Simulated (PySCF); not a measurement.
Molecule: `CC(C)(C)[SiH3]`, C$_{4}$H$_{12}$Si.

Cartesian coordinates in Å; atom numbers follow the order of the lines, from 1:
```xyz
17

C    -0.5257   -0.8417    1.2060
C    -0.0829   -0.0342   -0.0151
C    -0.0698   -0.9566   -1.2352
C    -1.0961    1.0856   -0.2570
Si    1.6618    0.7037    0.2784
H    -1.5175   -1.2650    1.0438
H    -0.5680   -0.2132    2.0937
H     0.1631   -1.6618    1.4003
H     0.2240   -0.4132   -2.1313
H    -1.0616   -1.3771   -1.4051
H     0.6258   -1.7814   -1.0919
H    -2.0905    0.6705   -0.4246
H    -1.1500    1.7537    0.6004
H    -0.8249    1.6739   -1.1317
H     1.6228    1.5840    1.4480
H     2.6131   -0.3847    0.5130
H     2.0693    1.4695   -0.9014
```

Frames of a GFN2-xTB Langevin trajectory at 400 K; GIAO PBE0/pcSseg-1 shieldings in PySCF, gas phase, non-relativistic; equivalent atoms averaged within each frame.

δ = σ(ref) − σ, references computed at the same level: TMS for 13C (σ = 186.93 ppm) and 29Si (σ = 349.16 ppm) and 1H (σ = 31.72 ppm). The references are static minima.

Q: How do the shifts (ppm) fluctuate along the trajectory?

A: 
```csv
time (fs),C1/C3/C4,C2,Si5,H15/H16/H17,H6/H7/H8/H9/H10/H11/H12/H13/H14
optimised geometry,30.6,19.5,-50.4,3.74,1.11
250,30.1,22.4,-41.5,4.16,1.52
425,31.4,17.8,-34.9,4.50,1.66
625,38.2,23.0,-56.1,3.78,1.31
800,40.2,25.5,-38.4,3.98,2.48
1000,32.7,19.4,-53.9,3.59,1.56
mean of frames,34.5,21.6,-45.0,4.00,1.71
standard deviation,4.4,3.0,9.5,0.35,0.45
```

5 frames give an uncertainty of the mean of about the standard deviation over 2.2 at best, since frames this close in time may not be independent; classical motion lacks zero-point vibration, and the reference would need the same averaging.

Timing: 6 timed runs behind this (PBE0/pcSseg-1 NMR shielding; inputs of 17 atoms) took 15 to 56 s of wall time each (median 36 s), on one thread of Intel Xeon at 2.5 GHz (where recorded). Some hosts were shared with other jobs, which can slow a run.
